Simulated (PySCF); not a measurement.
Cards and structures have been mixed up. Pair them.

Structures:
1. `C/C=C(\Cl)[S@](C)=O`
2. `CC(=O)N[C@@H]1C=CC[SiH2]1`
3. `Cl[Si](Cl)([GeH3])[GeH3]`
4. `Cc1cc(C(F)(F)F)sn1`
5. `[CH3][Au]<-[S-][P+](C)(C)C`

Card P (geometry PBE0-D3(BJ)/def2-SVP):
- Rotational constants A, B, C: 3.144, 0.925, 0.752 GHz
- Static isotropic polarisability (CAM-B3LYP/def2-SVPD): 105.6 au
- Lowest triplet excitation (Tamm–Dancoff) (TDA CAM-B3LYP/def2-SVPD): 4.18 eV
- 13C chemical shifts (computed TMS as zero) by class (GIAO PBE0/pcSseg-1): 172.1 (1 C), 143.7 (1 C), 138.7 (1 C), 41.5 (1 C), 22.8 (1 C), 18.7 (1 C) ppm
- Point group: C1
- Lowest singlet excitation (TDDFT CAM-B3LYP/def2-SVPD): 5.98 eV (207 nm, f = 0.003)

Card Q (geometry PBE0-D3(BJ)/def2-SVP):
* Rotational constants A, B, C: 0.999, 0.590, 0.530 GHz
* Static isotropic polarisability (PBE0/def2-SVPD): 123.9 au
* Strongest line among the 15 lowest singlet transitions (TDDFT PBE0/def2-SVPD): S3 at 6.44 eV (193 nm, f = 0.478)
* HOMO energy (PBE0/def2-SVPD): -7.78 eV
* Lowest singlet excitation (TDDFT PBE0/def2-SVPD): 5.69 eV (218 nm, f = 0.007)
* Core binding energies (ΔSCF SCAN, pcX-2 on the ionised atom, pcseg-1 elsewhere, spin-free X2C, 2p3/2 from a spin–orbit splitting computed afterwards within the 2p shell): Si2p3/2 108.1, Cl2p3/2 205.9 (×2), Si1s 1848.0, Cl1s 2828.5 (×2) eV
* Dipole moment (PBE0/def2-SVPD): 1.83 D

Card R (geometry PBE0-D3(BJ)/def2-SVP):
* Rotational constants A, B, C: 2.289, 0.776, 0.647 GHz
* Static isotropic polarisability (wB97X-D/def2-SVPD): 83.8 au
* Dipole moment (wB97X-D/def2-SVPD): 2.37 D
* HOMO energy (wB97X-D/def2-SVPD): -9.58 eV
* Lowest singlet excitation (TDDFT wB97X-D/def2-SVPD): 5.46 eV (227 nm, f = 0.135)
* Strongest line among the 10 lowest singlet transitions (TDDFT wB97X-D/def2-SVPD): S8 at 7.56 eV (164 nm, f = 0.161)

Card S (geometry PBE0-D3(BJ)/def2-SVP):
- Rotational constants A, B, C: 2.386, 1.396, 0.992 GHz
- Static isotropic polarisability (CAM-B3LYP/def2-SVPD): 89.4 au
- HOMO energy (CAM-B3LYP/def2-SVPD): -8.35 eV
- Dipole moment (CAM-B3LYP/def2-SVPD): 2.81 D
- Point group: C1

Card T (geometry PBE0-D3(BJ)/def2-SVP):
- Rotational constants A, B, C: 2.379, 0.526, 0.492 GHz
- Static isotropic polarisability (wB97X-D/def2-SVPD): 131.7 au
- Lowest singlet excitation (TDDFT wB97X-D/def2-SVPD): 5.63 eV (220 nm, f = 0.081 summed over 2 states within 0.01 eV)
- Dipole moment (wB97X-D/def2-SVPD): 8.08 D
- Strongest line among the 10 lowest singlet transitions (TDDFT wB97X-D/def2-SVPD): S5 at 6.15 eV (202 nm, f = 0.111)

Species are written as SMILES; each is one conformer at its optimised geometry, gas phase (atoms past krypton carry core potentials, spin–orbit coupling is left out); the electronic structure was computed with PySCF and density fitting. NMR classes are plain means over equivalent atoms (diastereotopic ones count apart unless rotation or inversion swaps them), as if these changed places fast.

Question: Which card belongs to which structure?

Answer: P = 2, Q = 3, R = 4, S = 1, T = 5. What ties each card to its structure:
- 1 (card S), C4H7ClOS, monoisotopic mass 138.0 u, 7 heavy atoms: an asymmetric top with C = 0.992 GHz, the highest such constant on the cards; polarisability 89.4 au for 72 electrons; dipole 2.81 D.
- 2 (card P), C6H11NOSi, monoisotopic mass 141.1 u, 9 heavy atoms: 6 C in 6 classes; the least shielded carbon (172.1 ppm) is an amide carbonyl carbon; an asymmetric top with C = 0.752 GHz; polarisability 105.6 au for 76 electrons.
- 3 (card Q), Cl2Ge2H6Si, monoisotopic mass 251.8 u, 5 heavy atoms: core lines of Cl and Si; an asymmetric top with C = 0.530 GHz; polarisability 123.9 au for 118 electrons; dipole 1.83 D.
- 4 (card R), C5H4F3NS, monoisotopic mass 167.0 u, 10 heavy atoms: an asymmetric top with C = 0.647 GHz; polarisability 83.8 au for 84 electrons; dipole 2.37 D.
- 5 (card T), C4H12AuPS, monoisotopic mass 320.0 u, 7 heavy atoms: an asymmetric top with C = 0.492 GHz, the lowest such constant on the cards; polarisability 131.7 au for 146 electrons; dipole 8.08 D.

Timing: 12 timed runs behind this (inputs of 11 to 20 atoms) took 19 s to 14 min of wall time each (median 2.2 min), on one thread of various Arm Neoverse and Intel Xeon processors (where recorded). For example: PBE0/pcSseg-1 NMR shielding (20 atoms), 43 s; TDDFT PBE0/def2-SVPD (11 atoms), 44 s; PBE0-D3(BJ)/def2-SVP geometry optimisation (5 runs, 11 to 20 atoms), 49 s to 14 min each; TDDFT wB97X-D/def2-SVPD (2 runs, 14 to 19 atoms), 3.4 to 4.5 min each; TDDFT CAM-B3LYP/def2-SVPD (2 runs, 14 to 20 atoms), 51 s to 7.1 min each. The times give a sense of scale, and aren't a controlled comparison. Some hosts were shared with other jobs.
